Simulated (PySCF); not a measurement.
**Electron correlation in Mg⁺ (magnesium, charge +1)**

[Ne] 3p1, 2P determinant (an excited configuration). Calculation: PySCF 2.14, in aug-cc-pCVTZ; the non-relativistic Hamiltonian (point nucleus). Frozen: 1s2; 9 electrons correlated.

```csv
level,correlation energy (mhartree)
CCSD,-263.57
(T),-2.00
CCSD(T),-265.57
```

Diagnostics: T1 = 0.0038, D1 = 0.0131, largest double amplitude 0.017.

Cost of the coupled-cluster step: of the order of 25 core-seconds, for 9 correlated electrons.
